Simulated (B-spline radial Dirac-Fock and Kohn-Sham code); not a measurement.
**X-ray scattering factor of U⁵⁺**

System: uranium as U⁵⁺, configuration [Rn] 5f1.

Input file task.json (cfg lists n, l and occupation; rrms is the nuclear radius in fm):

```json
{"items": [{
  "Z": 92,
  "q": 5,
  "cfg": [[1, 0, 2], [2, 0, 2], [2, 1, 6], [3, 0, 2], [3, 1, 6], [3, 2, 10], [4, 0, 2], [4, 1, 6], [4, 2, 10], [4, 3, 14], [5, 0, 2], [5, 1, 6], [5, 2, 10], [5, 3, 1], [6, 0, 2], [6, 1, 6]],
  "A": 238,
  "rrms": 5.8571,
  "do": ["scatter"],
  "s": [0.0, 0.05, 0.1, 0.15, 0.2, 0.25, 0.3, 0.35, 0.4, 0.45, 0.5, 0.6, 0.7, 0.8, 0.9, 1.0, 1.1, 1.2, 1.4, 1.6, 1.8, 2.0, 2.5, 3.0, 3.5, 4.0, 5.0, 6.0],
  "pz": [0, 0.1, 0.2, 0.3, 0.4, 0.5, 0.6, 0.8, 1.0, 1.2, 1.4, 1.6, 1.8, 2.0, 2.5, 3.0, 4.0, 5.0, 7.0, 10.0, 15.0, 20.0, 30.0, 40.0, 60.0, 100.0],
  "hv_scatter": [1000, 2000, 8047.8, 10000, 30000, 200000, 500000, 1000000]
}]}
```

Run with: `python xray_run.py task.json out`

The computed values come from a radial finite-basis atomic code: Dirac-Fock densities. f₀ is the Fourier transform of the spherical electron density, S the Waller-Hartree incoherent function, and s = sin θ/λ. The electron scattering factor follows from the Mott-Bethe formula f_e = 0.023934 Å⁻¹·(Z − f₀)/s².

| s (Å⁻¹) | f₀ | S | f_e (Å) |
| --- | --- | --- | --- |
| 0 | 87.000 | 0.000 | – |
| 0.05 | 86.206 | 0.778 | 55.466 |
| 0.1 | 83.964 | 2.817 | 19.234 |
| 0.15 | 80.635 | 5.490 | 12.089 |
| 0.2 | 76.686 | 8.309 | 9.163 |
| 0.25 | 72.546 | 11.077 | 7.450 |
| 0.3 | 68.523 | 13.745 | 6.243 |
| 0.35 | 64.783 | 16.265 | 5.318 |
| 0.4 | 61.373 | 18.584 | 4.581 |
| 0.45 | 58.271 | 20.698 | 3.986 |
| 0.5 | 55.429 | 22.652 | 3.501 |
| 0.6 | 50.338 | 26.305 | 2.770 |
| 0.7 | 45.864 | 29.771 | 2.254 |
| 0.8 | 41.921 | 33.029 | 1.873 |
| 0.9 | 38.467 | 36.041 | 1.582 |
| 1 | 35.438 | 38.788 | 1.354 |
| 1.1 | 32.756 | 41.257 | 1.172 |
| 1.2 | 30.350 | 43.456 | 1.025 |
| 1.4 | 26.167 | 47.206 | 0.804 |
| 1.6 | 22.691 | 50.416 | 0.648 |
| 1.8 | 19.886 | 53.320 | 0.533 |
| 2 | 17.717 | 56.004 | 0.444 |
| 2.5 | 14.342 | 61.877 | 0.297 |
| 3 | 12.296 | 66.481 | 0.212 |
| 3.5 | 10.498 | 69.876 | 0.159 |
| 4 | 8.824 | 72.408 | 0.124 |
| 5 | 6.376 | 76.019 | 0.082 |
| 6 | 5.133 | 78.529 | 0.058 |

f₀ starts at the number of electrons, 87, and has fallen to half at s ≈ 0.76 Å⁻¹. The sum of ⟨r²⟩ over the electrons is 43.74 bohr². For an ion f_e diverges as s goes to zero, because of the net charge.
